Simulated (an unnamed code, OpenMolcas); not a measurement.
**Worked example: the enthalpy of C2H3ClO + CH2BrF → C2H4O + CHBrClF**

Species: C2H3ClO (acetyl chloride) `CC(=O)Cl`, singlet; CH2BrF (bromofluoromethane) `FCBr`, singlet; C2H4O (acetaldehyde) `CC=O`, singlet; CHBrClF `FC(Cl)Br`, singlet. The partners trade Cl for H; both sit on C, so the bond types are kept.

Shapes, held fixed at every level: PBE0-D4/def2-TZVP. Programs: OpenMolcas 26.06. The zero-point and thermal terms to 298 K, harmonic and unscaled (PBE0-D4/def2-TZVP), stand in the table.

At B3LYP/6-31G* (spherical functions); 1 Eh = 2625.50 kJ/mol:

| species | energy (Eh) | H(298 K) − E (kJ/mol) | tabulated ΔfH (kJ/mol) |
| --- | --- | --- | --- |
| C2H3ClO | -613.438725 | 139.1 | -241.5 |
| CH2BrF | -2713.006387 | 91.8 | -212.4 |
| C2H4O | -153.826829 | 158.5 | -165.4 |
| CHBrClF | -3172.592813 | 69.2 | -231.8 |

Task: Work out the reaction enthalpy at 298 K from the calculation and from the table of heats.

Result: 
1. Electronic: (-153.826829) + (-3172.592813) − [(-613.438725) + (-2713.006387)] = 0.025470 Eh = +66.9 kJ/mol.
2. Zero-point and thermal: (158.5) + (69.2) − [(139.1) + (91.8)] = -3.2 kJ/mol.
3. Computed ΔH = +63.7 kJ/mol.
4. From the heats of formation (Active Thermochemical Tables): (-165.4) + (-231.8) − [(-241.5) + (-212.4)] = +56.7 kJ/mol.
5. Computed less tabulated: +7.0 kJ/mol. Tabulated heats carry uncertainties of their own.

Relativity is left out for Br unless named.

Wall times: PBE0-D4/def2-TZVP vibrational analysis in the unnamed code (4 runs, 5 to 7 atoms), 14 to 66 s each on 2 to 4 threads. They ran on various Arm Neoverse processors (where recorded). Each time covers all that its run computed. Some hosts were shared, so the times are rough. One program was a development build of the unnamed code.
